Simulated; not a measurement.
The first iterations of a band of CH5InS (8 atoms, charge 0, multiplicity 1).

Level of theory: RKS PBE-D4/def2-SVP.

- movable images: 5
- climbing image: yes
- spring: 5.0 eV/Å²
- optimiser: quadratic models (default)
- start path: through a guess of the saddle point
- force threshold: 0.03 eV/Å
- iteration limit: 60
- end points: relaxed

Initial state:

```xyz
8
Properties=species:S:1:pos:R:3
In -0.146 0.314 -0.670
H -0.399 1.590 -1.828
S -0.404 -1.949 -1.555
H -0.701 -1.517 -2.812
C 0.353 0.377 1.442
H -0.522 0.750 2.011
H 1.201 1.069 1.609
H 0.618 -0.634 1.803
```

Final state:

```xyz
8
Properties=species:S:1:pos:R:3
In -0.060 -1.139 0.016
H -0.535 1.274 -2.684
S -0.502 -2.624 -1.582
H -0.573 0.505 -2.662
C 0.364 0.314 1.539
H -0.585 0.780 1.862
H 1.039 1.082 1.117
H 0.851 -0.191 2.394
```

| iteration | highest image above the first end (eV) | largest band force component (eV/Å) |
| --- | --- | --- |
| 1 | 1.850 | 2.482 |
| 2 | 1.785 | 1.421 |
| 3 | 1.763 | 1.255 |
| 4 | 1.627 | 0.704 |

Q: Does the band converge within its limit, and where does its top end?

A: The forces met the threshold. It ended after 12 iterations with the highest image 1.753 eV above the first end. A vibrational analysis at the climbing image gives one clearly imaginary mode, 1324i cm⁻¹: a first-order saddle point. The orbitals stay closed-shell, which can raise the energy where a bond breaks towards radicals; this wasn't checked here.

The run took 41 s on 2 threads of AMD EPYC 9R45 96-Core Processor (Zen 5) (shared host), peak memory 0.14 GiB.
